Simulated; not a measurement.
Reactions of `C#C[SiH2][GaH2]`.

Gas-phase electronic energies from the program, PBE0-D4/def2-TZVP geometries. CCSD(T)/CBS is the MP2 limit (def2-TZVPP, def2-QZVPP) plus CCSD(T) − MP2 in def2-TZVPP, frozen cores. This one scheme is used for every species. Double bonds are as drawn, so ΔE can hold a change between cis and trans. Functionals use def2-TZVPP. B3LYP here is the variant with VWN-RPA as its local correlation; programs differ in this. For Ga, Ge outer-core shells are correlated without core-valence functions, which leaves a few kJ/mol of doubt a bond. Scalar relativity is left out up to krypton. Each species was taken in one conformer, which may not be the lowest.

```csv
reaction,B2PLYP (kJ/mol),CCSD(T)/def2-SVP (kJ/mol),B3LYP-D4 (kJ/mol),CCSD/CBS(def2) (kJ/mol)
`C#C[SiH2][GaH2]` + `C=C[SiH3]` → `[SiH3]/C=[CH]\[GaH2]` + `C#C[SiH3]`,22,21,24,18
`C#C[SiH2][GaH2]` + `C[O][GeH]([F])[F]` → `C#[C][Ge]([F])([F])[O]C` + `[SiH3][GaH2]`,23,13,26,21
`C#C[SiH2][GaH2]` + `C[SiH2]N` → `C[SiH](N)[GaH2]` + `C#C[SiH3]`,10,8,8,8
`C#C[SiH2][GaH2]` + PH₃ → `C#C[SiH2]P` + `[GaH3]`,-2,2,0,-1
`C#C[SiH2][GaH2]` + `OCC(F)(F)F` → `FC(F)(F)C[O][GaH2]` + `C#C[SiH3]`,-65,-77,-61,-61
`C#C[SiH2][GaH2]` + CH₃NH₂ → `CN[SiH2][GaH2]` + `C#C`,-2,-1,-4,-6
`C#C[SiH2][GaH2]` + NH₃ → `C#C[SiH2]N` + `[GaH3]`,-36,-31,-31,-33
`C#C[SiH2][GaH2]` + `FC[SiH3]` → `F[CH]([SiH3])[GaH2]` + `C#C[SiH3]`,30,27,31,28
`C#C[SiH2][GaH2]` + H₂O → `C#C[SiH2]O` + `[GaH3]`,-81,-71,-73,-73
`C#C[SiH2][GaH2]` + `CC=N` → `C#C/N=C\C` + `[SiH3][GaH2]`,69,60,61,81
```

(1) Give the CCSD(T)/CBS values in the same order. (Best estimate.)

Largest T1 diagnostic: 0.014, for `C#C/N=C\C`.

Answers

(1) The program gave: 15, 21, 8, -2, -61, -5, -30, 26, -71, 79 kJ/mol.

Wall times of runs on species here (3 to 12 atoms): CCSD(T)/def2-SVP single point (25 runs), 0.15 to 27 s each on 2 to 4 threads, plus one NVIDIA H100 GPU for one of the runs; PBE0-D4/def2-TZVP vibrational analysis (25 runs), 0.8 s to 4.6 min each on 2 to 4 threads, plus one NVIDIA H100 GPU for 2 of the runs. They ran on various AMD EPYC, Arm Neoverse and Intel Xeon processors (where recorded). Some hosts and some GPUs were shared, so the times are rough. The program was a development build.
